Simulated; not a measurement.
The terbium ion Tb+, configuration [Xe] 4f9 6s1 (the NIST ground configuration). All-electron calculation, scalar-relativistic Kohn-Sham, exchange-only r2SCAN, spin-polarised, spherical densities, finite nucleus; open shells are filled with parallel spins first (spin-orbit coupling, left out, can overturn this in heavy ions); meta-GGA in the generalised Kohn-Sham scheme; Fermi nuclear charge, rms radius 5.06 fm. Program: a radial shooting solver on a logarithmic mesh with Libxc functionals.

Normalised radial functions P(r) = r R(r), r in bohr:

| r | 5s up |
|---|---|
| 0.002663 | 0.0926 |
| 0.003638 | 0.1131 |
| 0.004931 | 0.1336 |
| 0.006736 | 0.1515 |
| 0.009203 | 0.1604 |
| 0.01257 | 0.1510 |
| 0.01704 | 0.1137 |
| 0.02328 | 0.0377 |
| 0.0318 | -0.0743 |
| 0.0431 | -0.1907 |
| 0.05888 | -0.2545 |
| 0.08044 | -0.1809 |
| 0.1099 | 0.0546 |
| 0.1489 | 0.3117 |
| 0.2035 | 0.3298 |
| 0.278 | -0.0447 |
| 0.3797 | -0.4903 |
| 0.5146 | -0.4310 |
| 0.7031 | 0.2286 |
| 0.9605 | 0.8874 |
| 1.312 | 0.9953 |
| 1.778 | 0.6479 |
| 2.43 | 0.2522 |
| 3.319 | 0.0560 |
| 4.498 | 0.0079 |
| 6.146 | 0.0005 |
| 8.396 | 0.0000 |
| 11.47 | 0.0000 |

5s up: eigenvalue -55.561 eV, 4 radial nodes at r = 0.0261, 0.103, 0.270, 0.641 bohr, <r> = 1.32 bohr, 90 % of the charge inside 1.91 bohr.

Timing: the calculation behind this took 0.3 s of wall time on one thread (processor not recorded).
